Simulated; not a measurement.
Na, doublet.

The program was given this input:
Input:
```yaml
crystal:
  periodic: [false, false, false]
  atoms:
    - {symbol: Na, position_ang: [0.00000000, 0.00000000, 0.00000000]}
basis:
  gaussian:
    orbitals: 6-311G__.json
hamiltonian:
  xc: hf
magnetization: {spin_polarized: true, initial_magnetization: 1}
```
The basis file holds 6-311G** in the JSON format of the Basis Set Exchange, with Cartesian d functions.

Task: What does this run give for the number of basis functions, total energy, <S^2>?

Result: 
```
Quantity                           Result
-------------------------  --------------
number of basis functions              27
total energy               -161.846054 Ha
<S^2>                               0.750
```
